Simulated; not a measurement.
The numbers below are computed, except where a source is named.
Problem. Spin polarisation of the 4f1 shell in Ce. Start: [Xe] 4f(up 0.5, down 0.5) 5d(up 0.5, down 0.5) 6s2; electrons of 4f are moved from spin down to spin up, other shells keep equal spins. Level of theory: scalar-relativistic Kohn-Sham, r2SCAN, spin-polarised, spherical densities, finite nucleus; meta-GGA in the generalised Kohn-Sham scheme; Fermi nuclear charge, rms radius of each element as measured or else 0.836 A^(1/3) + 0.57 fm (a radial shooting solver on a logarithmic mesh with Libxc functionals). Estimate the energy gained and the exchange splitting at a moment of 1 Bohr magnetons.

Solution. At moment 1 the spin-polarisation energy is -0.233 eV and the 4f exchange splitting 0.929 eV, that is 0.929 eV per Bohr magneton; E = -I m^2/4 would give I = 0.931 eV.

Cost: of two timed runs behind this, the shorter needed 0.15 s of wall time and the longer 0.16 s, on one thread (processor not recorded).
